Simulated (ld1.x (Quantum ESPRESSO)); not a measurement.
# Np, PAW: configuration errors across variants

neptunium (Np), PAW, made with ld1.x (Quantum ESPRESSO) 7.5 (PBEsol, non-relativistic). Core [Xe] 4f14 5d10, reference 5f4 6s2 6p6 6d1 7s1 7p0 (charge +1). Waves: 6s (bound): rcut 2.65, rcutus 3.00 bohr; 7s (bound): rcut 2.65, rcutus 3.00 bohr; 6p (bound): rcut 2.40, rcutus 2.65 bohr; 7p (bound, empty): rcut 2.40, rcutus 2.65 bohr; 6d (bound): rcut 2.45, rcutus 2.90 bohr; 6d channel at 2.95 Ry: rcut 2.45, rcutus 2.90 bohr; 5f (bound): rcut 1.05, rcutus 1.25 bohr; 5f channel at -0.5 Ry: rcut 1.05, rcutus 1.25 bohr. Local part: all-electron potential smoothed inside 2.75 bohr (lloc = -2). Core correction: a·sin(br)/r model core, default radius (ld1.x builds one for every PAW set, though the input has nlcc=.false.). Augmentation charge: PSQ, inside the norm-conserving radii.

All-electron excitation energies from the reference (eV): (1) 5f4 6s2 6p6 6d1 7s2 7p0 -5.687; (2) 5f4 6s2 6p6 6d1 7s0 7p0 10.316; (3) 5f4 6s2 6p6 6d0 7s0 7p0 29.589; (4) 5f5 6s2 6p6 6d1 7s0 7p0 -6.481; (5) 5f4 6s2 6p6 6d1 7s0 7p1 2.590; (6) 5f4 6s2 6p6 6d2 7s1 7p0 -5.685.

The overlap operator is not positive definite (basis up to 400 Ry) in “base”, “wave 6d channel at 2.95 Ry: rcut 2.45, rcutus 2.90 bohr becomes 6d channel at -0.19 Ry: rcut 2.45, rcutus 2.90 bohr”, “waves 5f (bound): rcut 1.05, rcutus 1.24 bohr; 5f channel at -0.5 Ry: rcut 1.05, rcutus 1.24 bohr”, “waves 6d (bound): rcut 2.45, rcutus 3.28 bohr; 6d channel at 2.95 Ry: rcut 2.45, rcutus 3.28 bohr”, “waves 6p (bound): rcut 2.40, rcutus 2.76 bohr; 7p (bound): rcut 2.40, rcutus 2.76 bohr”, “waves 5f (bound): rcut 0.98, rcutus 1.04 bohr; 5f channel at -0.5 Ry: rcut 0.98, rcutus 1.04 bohr”. Such files are unfit for use, however small their errors in these radial tests.

Tests that are not counted but printed errors over 1 eV. “type TM; waves now 6p (bound): rc 2.65 bohr; 6d (bound): rc 2.90 bohr; 5f (bound): rc 1.25 bohr; 6s (bound): rc 3.00 bohr; local potential the s channel; core correction none”: 5f4 6s2 6p6 6d1 7s2 7p0 (pseudo-atom not self-consistent, printed error -1469 eV); 5f4 6s2 6p6 6d2 7s1 7p0 (pseudo-atom not self-consistent, printed error -1510 eV).

3 further variants failed, have other tests or too few solved ones, and are left out.

A true bound ghost makes a file unfit for plane-wave use even where its test errors are small: the radial tests pick states by their node count and pass the ghost by.

The file “type TM; waves now 6p (bound): rc 2.65 bohr; 6d (bound): rc 2.90 bohr; 5f (bound): rc 1.25 bohr; 6s (bound): rc 3.00 bohr; local potential the s channel; core correction none” misses its own reference levels by 7.6 eV.

Errors AE − PS in meV (a dash: test not solved or not reliable):

```tsv
change	(1)	(2)	(3)	(4)	(5)	(6)	bound ghosts
base	-1.0	-3.4	-1.5	-162	-3.5	-0.7	not determined (overlap not positive)
wave 6d channel at 2.95 Ry: rcut 2.45, rcutus 2.90 bohr becomes 6d channel at -0.19 Ry: rcut 2.45, rcutus 2.90 bohr	-0.9	-3.1	-1.5	-160	-3.4	-0.5	not determined (overlap not positive)
waves 5f (bound): rcut 1.05, rcutus 1.24 bohr; 5f channel at -0.5 Ry: rcut 1.05, rcutus 1.24 bohr	-1.0	-3.4	-1.5	-162	-3.5	-0.7	not determined (overlap not positive)
type TM; waves now 6p (bound): rc 2.65 bohr; 6d (bound): rc 2.90 bohr; 5f (bound): rc 1.25 bohr; 6s (bound): rc 3.00 bohr; local potential the s channel; core correction none	–	+9943	+12036	+8385	+13385	–	not determined
waves 6d (bound): rcut 2.45, rcutus 3.28 bohr; 6d channel at 2.95 Ry: rcut 2.45, rcutus 3.28 bohr	-2.1	-6.7	-0.3	-163	-4.4	-8.4	not determined (overlap not positive)
waves 6s (bound): rcut 2.65, rcutus 2.82 bohr; 7s (bound): rcut 2.65, rcutus 2.82 bohr	0.0	+0.2	+0.3	-53	+0.7	-0.3	none
waves 6p (bound): rcut 2.40, rcutus 2.76 bohr; 7p (bound): rcut 2.40, rcutus 2.76 bohr	-0.9	-2.8	-0.3	-240	-4.3	-1.3	not determined (overlap not positive)
waves 5f (bound): rcut 0.98, rcutus 1.04 bohr; 5f channel at -0.5 Ry: rcut 0.98, rcutus 1.04 bohr	-1.0	-3.8	-1.0	-158	-3.9	-0.6	not determined (overlap not positive)
```

Give the same row for: local potential all-electron potential smoothed inside 1.42 bohr (lloc = -2).

–, –, –, –, –, –; bound ghosts: s.

Time and hardware: 9 timed runs behind this needed 3.9 to 16 s of wall time each (median 10 s), on one thread (processor not recorded).
